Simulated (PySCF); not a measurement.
Structure with atom numbers: `[CH2:1]=[CH:2][C@@H:3]1[SiH2:4][CH2:5][C@H:6]1[C:7](=[CH2:8])[CH3:9]` (H(Xn): hydrogen on atom n). Ha(Si4), Ha(C5) are cis to C2 on the ring; Ha(C1) is cis to C3; Ha(C8) is cis to C6; Hb(Si4), Hb(C5) are trans to C2 on the ring; Hb(C1) is trans to C3; Hb(C8) is trans to C6.

Computational details: shielding tensors at PBE0/pcSseg-1 (GIAO), geometry from GFN2-xTB, in PySCF 2.14 (relativity neglected, fast rotation and ring inversion assumed for equivalent nuclei, one computed conformer, no solvent model).

Question: Predict the 2D correlation tables (HSQC, COSY, HMBC).

Answer: 

HSQC (one-bond C–H):
```tsv
δH	δC
6.33 (H(C2))	151.7 (C2)
5.35 (Hb(C8))	115.5 (C8)
5.33 (Ha(C8))	115.5 (C8)
4.94 (Ha(C1))	113.8 (C1)
4.87 (Hb(C1))	113.8 (C1)
2.68 (H(C3))	49.1 (C3)
2.49 (H(C6))	47.5 (C6)
1.98 (H(C9))	29.5 (C9)
1.94 (Ha(C5))	16.9 (C5)
1.41 (Hb(C5))	16.9 (C5)
```

COSY cross peaks (H two or three bonds apart, from the bond graph; peaks can be absent where the dihedral angle is near 90°):
```tsv
δH	δH
6.33 (H(C2))	4.94 (Ha(C1))
6.33 (H(C2))	4.87 (Hb(C1))
6.33 (H(C2))	2.68 (H(C3))
5.35 (Hb(C8))	5.33 (Ha(C8))
4.94 (Ha(C1))	4.87 (Hb(C1))
4.94 (Hb(Si4))	4.51 (Ha(Si4))
4.94 (Hb(Si4))	2.68 (H(C3))
4.94 (Hb(Si4))	1.94 (Ha(C5))
4.94 (Hb(Si4))	1.41 (Hb(C5))
4.51 (Ha(Si4))	2.68 (H(C3))
4.51 (Ha(Si4))	1.94 (Ha(C5))
4.51 (Ha(Si4))	1.41 (Hb(C5))
2.68 (H(C3))	2.49 (H(C6))
2.49 (H(C6))	1.94 (Ha(C5))
2.49 (H(C6))	1.41 (Hb(C5))
1.94 (Ha(C5))	1.41 (Hb(C5))
```

HMBC (two and three bonds, from the bond graph):
```tsv
δH	δC
6.33 (H(C2))	113.8 (C1), 49.1 (C3), 47.5 (C6)
5.35 (Hb(C8))	171.0 (C7), 47.5 (C6), 29.5 (C9)
5.33 (Ha(C8))	171.0 (C7), 47.5 (C6), 29.5 (C9)
4.94 (Ha(C1))	151.7 (C2), 49.1 (C3)
4.94 (Hb(Si4))	151.7 (C2), 49.1 (C3), 47.5 (C6), 16.9 (C5)
4.87 (Hb(C1))	151.7 (C2), 49.1 (C3)
4.51 (Ha(Si4))	151.7 (C2), 49.1 (C3), 47.5 (C6), 16.9 (C5)
2.68 (H(C3))	171.0 (C7), 151.7 (C2), 113.8 (C1), 47.5 (C6), 16.9 (C5)
2.49 (H(C6))	171.0 (C7), 151.7 (C2), 115.5 (C8), 49.1 (C3), 29.5 (C9), 16.9 (C5)
1.98 (H(C9))	171.0 (C7), 115.5 (C8), 47.5 (C6)
1.94 (Ha(C5))	171.0 (C7), 49.1 (C3), 47.5 (C6)
1.41 (Hb(C5))	171.0 (C7), 49.1 (C3), 47.5 (C6)
```

δ = σ(ref) − σ, references computed at the same level: TMS for ¹H and ¹³C.

Short H···H contacts in this conformer between protons four or more bonds apart (candidates for NOE cross peaks, intensity ∝ r⁻⁶): Hb(C8)···H(C9) 2.39 Å, H(C2)···H(C6) 2.40 Å, Hb(C5)···Ha(C8) 2.42 Å, Ha(C1)···H(C3) 2.43 Å, H(C6)···H(C9) 2.52 Å, H(C3)···Ha(C8) 2.62 Å.

Shifts are as computed. Against solution values, carbons near 30 ppm lie about +3 ppm off and those near 130 ppm about +5 ppm. Of 1211 compounds with measured shifts, 218 miss one by over three times the rms of a fit or turn the order of signals round; such compounds aren't used in these exercises.

The PBE0/pcSseg-1 NMR shielding run behind this (23 atoms in its input) needed 2.4 min on one thread of Intel Xeon at 2.5 GHz, with a peak memory of 1.1 GiB. The host was shared with other jobs.
